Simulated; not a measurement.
`[F][Zn][CH2][SeH]` + `CC(C)C` → `C[CH](C)[Zn][F]` + `CC[SeH]`  (formal exchange of groups at a Zn–C bond)

Isolated molecules relaxed with PBE0-D4/def2-TZVP; ΔE leaves out vibrations. CCSD(T)/CBS adds triple-zeta CCSD(T) − MP2 to the extrapolated MP2 energy (def2 sets, frozen cores). DFT in def2-TZVPP. For Se outer-core shells are correlated without core-valence functions, which leaves a few kJ/mol of doubt a bond. Scalar relativity is left out up to krypton. One conformer a species, not always the lowest.

```csv
level,ΔE (kcal/mol)
ωB97X-V,5.3
BHLYP,5.3
CCSD/def2-SVP,5.2
HF/def2-QZVPP,7.1
```

Question: What does CCSD(T)/CBS give? (Estimate.)

Answer: The calculation gave: +5.4 kcal/mol. The listed levels differ from it by -0.1, -0.1, -0.2, 1.7 kcal/mol.

Largest T1 diagnostic among the species: 0.014.

From r2SCAN to r2SCAN0 (25 % exact exchange), in def2-TZVPP and without D4, ΔE moves by +0.9 kcal/mol. Leaving LDA and LC-ωPBE aside and taking each functional with its dispersion term where it has one, the values, not all of them listed here, spread over 2.6 kcal/mol, from BLYP-D4 to PBE-QIDH.

CCSD(T)/CBS has its own doubt, a few kJ/mol and more with outer-core shells, so smaller differences from it don't rank the levels.

Wall times of runs on species here (7 to 14 atoms): BLYP-D4/def2-TZVPP single point (4 runs), 1.3 to 3.8 s each; PBE0-D4/def2-TZVP vibrational analysis (4 runs), 83 s to 2.6 min each. They ran on 2 to 8 threads of Arm Neoverse V1 or Intel Xeon 6975P-C (where recorded). Some hosts were shared, and the program was a development build.
